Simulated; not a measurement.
Total energies of CH₃AsFNO, SMILES `N=C(F)O[AsH2]`.

```xyz
8

N     1.380   -0.128    0.446
C     0.742    0.511   -0.424
F     1.293    1.225   -1.402
O    -0.561    0.570   -0.509
As   -1.407   -0.245    0.924
H     2.383   -0.038    0.344
H    -2.718   -0.221    0.138
H    -1.111   -1.674    0.483
```

Charge 0, multiplicity 1. Correlated methods include outer-core shells of As, which these sets cover unevenly. Scalar relativity is left out up to krypton. The structure was optimised at the PBE0-D4/def2-TZVP level. It is one conformer, not always the lowest. Basis def2-TZVPP.

RPA on PBE orbitals: Hartree–Fock energy of these orbitals -2502.59542 Eh, correlation -1.69262 Eh (frozen core).

```json
{"functional": "LDA (SPW92)", "energy without D4 (Eh)": "-2500.47035", "D4 term (kJ/mol)": "–"}
{"functional": "PBE", "energy without D4 (Eh)": "-2505.09952", "D4 term (kJ/mol)": "-16.6"}
{"functional": "revPBE", "energy without D4 (Eh)": "-2505.45330", "D4 term (kJ/mol)": "-54.2"}
{"functional": "BLYP", "energy without D4 (Eh)": "-2505.72004", "D4 term (kJ/mol)": "-37.3"}
{"functional": "r2SCAN", "energy without D4 (Eh)": "-2505.57877", "D4 term (kJ/mol)": "-3.9"}
{"functional": "B97M-V", "energy without D4 (Eh)": "-2505.23737", "D4 term (kJ/mol)": "–"}
{"functional": "PBE0", "energy without D4 (Eh)": "-2505.15959", "D4 term (kJ/mol)": "-13.8"}
{"functional": "B3LYP", "energy without D4 (Eh)": "-2505.75758", "D4 term (kJ/mol)": "-26.9"}
{"functional": "r2SCANh", "energy without D4 (Eh)": "-2505.55529", "D4 term (kJ/mol)": "-4.2"}
{"functional": "r2SCAN0", "energy without D4 (Eh)": "-2505.52190", "D4 term (kJ/mol)": "-4.6"}
{"functional": "HSE06 (plane-wave form)", "energy without D4 (Eh)": "-2505.14949", "D4 term (kJ/mol)": "-12.8"}
{"functional": "BHLYP", "energy without D4 (Eh)": "-2505.56505", "D4 term (kJ/mol)": "-19.9"}
{"functional": "CAM-B3LYP", "energy without D4 (Eh)": "-2505.74931", "D4 term (kJ/mol)": "-14.0"}
{"functional": "LC-ωPBE", "energy without D4 (Eh)": "-2505.24993", "D4 term (kJ/mol)": "–"}
{"functional": "ωB97X-V", "energy without D4 (Eh)": "-2505.41970", "D4 term (kJ/mol)": "–"}
{"functional": "ωB97M-V", "energy without D4 (Eh)": "-2505.51354", "D4 term (kJ/mol)": "–"}
{"functional": "B2PLYP", "energy without D4 (Eh)": "-2505.16741", "D4 term (kJ/mol)": "–"}
{"functional": "PBE-QIDH", "energy without D4 (Eh)": "-2504.79703", "D4 term (kJ/mol)": "–"}
```

B3LYP takes the VWN-RPA correlation (the form of Gaussian; ORCA's B3LYP/G). HSE06 is the plane-wave form, built on full-range PBE exchange. The double hybrids freeze the cores in their second-order part.

LC-ωPBE has ω = 0.4 bohr⁻¹.

Wall-clock times of runs on this molecule (8 atoms): LC-wPBE/def2-TZVPP single point, 1.9 s; PBE0-D4/def2-TZVPP single point, 2.1 s; wB97X-V/def2-TZVPP single point, 4.9 s; wB97M-V/def2-TZVPP single point, 7 s; PBE0-D4/def2-TZVP relaxation, 24 s; PBE0-D4/def2-TZVP vibrational analysis, 89 s. They ran on 4 threads of AMD EPYC 7B13. The hosts were shared, so the times are rough. The program was a development build.
